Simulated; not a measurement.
Ionisation ladder of platinum, from Pt I to Pt XXII. Each ion is in the ground configuration listed by NIST, and IE = E(next ion) - E(this ion). Method: non-relativistic Kohn-Sham, LDA (Slater exchange, Perdew-Wang correlation), spin-unpolarised, spherical densities, point nucleus; relativity is left out, which matters for an element this heavy; computed with a radial shooting solver on a logarithmic mesh with Libxc functionals.

species            configuration  E (hartree)  IE, Delta-SCF (eV)  -e(HOMO) (eV)  HOMO  <r> HOMO (bohr)  IE, NIST (eV)       kind  error (eV)
Pt I           [Xe] 4f14 5d9 6s1  -17326.5434               7.515          4.391    6s             3.37          8.959       exp.      -1.444
Pt II              [Xe] 4f14 5d9  -17326.2672              20.862         15.058    5d             1.62           18.6       exp.      +2.302
Pt III             [Xe] 4f14 5d8  -17325.5006              33.371         26.904    5d             1.53             29     theory      +4.371
Pt IV              [Xe] 4f14 5d7  -17324.2742              47.031         40.027    5d             1.47             43     theory      +4.031
Pt V               [Xe] 4f14 5d6  -17322.5459              61.655         54.194    5d             1.41             56     theory      +5.655
Pt VI              [Xe] 4f14 5d5  -17320.2801              77.116         69.255    5d             1.37             75     theory      +2.116
Pt VII             [Xe] 4f14 5d4  -17317.4461              93.322         85.102    5d             1.33             91     theory      +2.322
Pt VIII            [Xe] 4f14 5d3  -17314.0166              110.20         101.65    5d             1.29            109     theory        +1.2
Pt IX              [Xe] 4f14 5d2  -17309.9668              127.70         118.85    5d             1.26            126     theory        +1.7
Pt X               [Xe] 4f14 5d1  -17305.2740              145.76         136.64    5d             1.23            145  semi-emp.        +0.9
Pt XI                  [Xe] 4f14  -17299.9176              219.00         208.42    5p             1.05            220  semi-emp.        -1.4
Pt XII    [Kr] 4d10 4f14 5s2 5p5  -17291.8695              240.42         229.65    5p             1.04            245     theory        -4.6
Pt XIII   [Kr] 4d10 4f14 5s2 5p4  -17283.0341              262.22         251.26    5p             1.02            269     theory        -6.8
Pt XIV    [Kr] 4d10 4f14 5s2 5p3  -17273.3976              284.36         273.24    5p             1.01            293     theory        -8.6
Pt XV     [Kr] 4d10 4f14 5s2 5p2  -17262.9474              306.82         295.54    5p            0.997            332     theory       -25.2
Pt XVI    [Kr] 4d10 4f14 5s2 5p1  -17251.6721              329.53         318.14    5p            0.985            358     theory       -28.5
Pt XVII       [Kr] 4d10 4f14 5s2  -17239.5620              428.85         375.61    5s            0.934            392     theory       +36.8
Pt XVIII      [Kr] 4d10 4f13 5s2  -17223.8021              470.67         404.37    5s            0.918            445     theory       +25.7
Pt XIX        [Kr] 4d10 4f12 5s2  -17206.5054              446.19         433.80    5s            0.903            479     theory       -32.8
Pt XX         [Kr] 4d10 4f12 5s1  -17190.1081              470.92         458.59    5s            0.894            507     theory       -36.1
Pt XXI            [Kr] 4d10 4f12  -17172.8021              574.78         552.35    4f            0.460            550     theory       +24.8
Pt XXII           [Kr] 4d10 4f11  -17151.6794              620.46         597.41    4f            0.452            610     theory       +10.5

Reference values: NIST Atomic Spectra Database (exp. = measured, semi-emp. = semi-empirical, theory = theoretical value adopted there). Errors are taken from the NIST values before rounding. The ionisation energy per charge of the ion left behind rises most, in proportion, at Pt II ([Xe] 4f14 5d9), from 7.515 to 10.431 eV. Against the entries that are not theoretical the mean signed error is -0.9 % and the largest -16.1 %. Relativity is left out here, which matters for elements this heavy. Spin polarisation and multiplet splitting are left out, so open shells lie too high by an amount that depends on their filling. Where the value falls from one ion to the next, the NIST configurations are not the lowest of this model.

Beside tabulated values, note that spin-unpolarised runs miss the spin-polarisation part of the exchange energy of open shells.

Run times: 23 timed runs behind this needed 0.08 to 0.12 s of wall time each (median 0.11 s), on one thread (processor not recorded).
